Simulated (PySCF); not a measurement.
**Indirect couplings**

Geometry (Å), atoms numbered from 1 in this order:
```xyz
12

F     1.151    2.123    0.285
C     0.535    0.957    0.132
C    -0.846    0.892    0.024
C    -1.467   -0.347   -0.139
C    -0.703   -1.511   -0.192
C     0.686   -1.443   -0.082
C     1.300   -0.210    0.079
F     2.620   -0.119    0.182
H    -1.417    1.822    0.068
H    -2.554   -0.397   -0.224
H    -1.187   -2.482   -0.319
H     1.312   -2.336   -0.120
```

Couplings: B3LYP/pcJ-1 (spin–dipole term only in couplings to heteroatoms) in PySCF 2.14.0 with density-fitted response routines, geometry PBE0-D3(BJ)/def2-SVP; gas phase, one conformer, non-relativistic. Couplings are averaged over pairs made equivalent by symmetry, fast rotation or ring inversion, so a value needn't be that of the named pair in this geometry, while other rotamers aren't included; one pair stands for each set, and the list holds a selection of those of at least 1.5 Hz over up to four bonds. One-bond C–F couplings come out tens of Hz too large with common functionals.

Isotopes: ¹⁹F, ¹³C, ¹H.

```csv
pair,bonds,J (Hz)
"F1, C2",1,?
"C2, C3",1,77.4
"C2, C7",1,85.6
"C3, C4",1,63.8
"C3, H9",1,170.3
"C4, C5",1,62.3
"C4, H10",1,171.1
"F1, C3",2,?
"F1, C7",2,10.3
"C2, C6",2,8.2
"C2, H9",2,-5.1
"C3, H10",2,?
"F1, C4",3,2.9
"F1, F8",3,-12.8
"F1, H9",3,10.7
"C2, C5",3,6.2
"C2, H10",3,11.7
"C2, H12",3,?
"C3, C6",3,?
"C3, H11",3,9.7
"H9, H10",3,?
"H10, H11",3,?
"F1, C5",4,7.0
"F1, H10",4,3.9
"F1, H12",4,8.0
"C2, H11",4,?
```

Q: Estimate the withheld couplings, with signs.

A: 
- ¹J(F1,C2) = -316.3 Hz (bond length 1.327 Å)
- ²J(F1,C3) = 14.5 Hz (angle at C2 121°)
- ²J(C3,H10) = 2.1 Hz (angle at C4 120°)
- ³J(C2,H12) = 7.8 Hz (dihedral angle 180°)
- ³J(C3,C6) = 3.8 Hz
- ³J(H9,H10) = 9.2 Hz (dihedral angle 0°)
- ³J(H10,H11) = 8.4 Hz (dihedral angle 0°)
- ⁴J(C2,H11) = -2.0 Hz

Timing: the B3LYP/pcJ-1 indirect spin-spin coupling run behind this (12 atoms in its input) took 33 s on one thread (processor not recorded).
